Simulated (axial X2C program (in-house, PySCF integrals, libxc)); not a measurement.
**Potential curves of DsS, spin-free**

Computed with an in-house relativistic program for diatomic molecules. Spin-free means the one-electron spin-free X2C Hamiltonian. Basis: Ds dyall-cv3z [14s16p12d9f4g], S dyall-av3z [9s8p3d2f] (cores contracted in-house); Gaussian nuclei, density fitting, unrestricted open shells. Masses: Ds 281 u (mass number), S 31.972 u.

State: M_S = 1, Λ = 0 (beyond evenly filled blocks: π+α, π-α). Energies in cm⁻¹ from the fragments at the same level (Ds + S). Fits are polynomials in 1 − R0/R over 0.85 to 1.23 times the lowest point R0.

```csv
R (Å),PBE,PBE0
1.8053,-17210,-14403
1.8883,-27142,-23826
1.9505,-31469,-27758
2.0128,-33825,-29708
2.0750,-34692,-30159
2.1476,-34325,-29297
2.2203,-32913,-27380
2.3136,-30116,-23929
2.4278,-25878,-18894
2.5938,-19255,-11194
```

Occupations by symmetry block were frozen at the best pattern of an incomplete PBE0 search. Dissociation energies refer to the lowest single-determinant-based atoms at the same level and basis. Other states lie close and PBE0, whose exact exchange favours high spin, may order them wrongly; the determinant shown need not be the ground state. The nearest other spin-free determinant of the search, M_S = 0, Λ = 2, lies 0.64 eV up at the distance of the search. Without a current term, density functionals place determinants with orbital angular momentum somewhat too high. Spin–orbit coupling changes these values markedly for this molecule (Re by over 0.02 Å or De by over 0.25 eV), so the spin-free numbers are a model.

**Question.** What are Re, ωe and De at the PBE level?

**Answer.** At PBE, spin-free: Re = 2.090 Å, ωe ≈ 556 cm⁻¹, De = 4.31 eV to Ds + S; Be follows as 0.134 cm⁻¹.

**Question.** Fit the PBE0 curve near its minimum: give the equilibrium distance, the harmonic wavenumber and the well depth.

**Answer.** At PBE0, spin-free: Re = 2.066 Å, ωe ≈ 593 cm⁻¹, De = 3.74 eV to Ds + S; Be follows as 0.138 cm⁻¹.

Timing: of two timed runs behind this (inputs of 2 atoms), the shorter took 5.9 s of wall time and the longer 15 s, on one thread of Arm Neoverse V2. The hosts were shared with other jobs, which can slow a run.
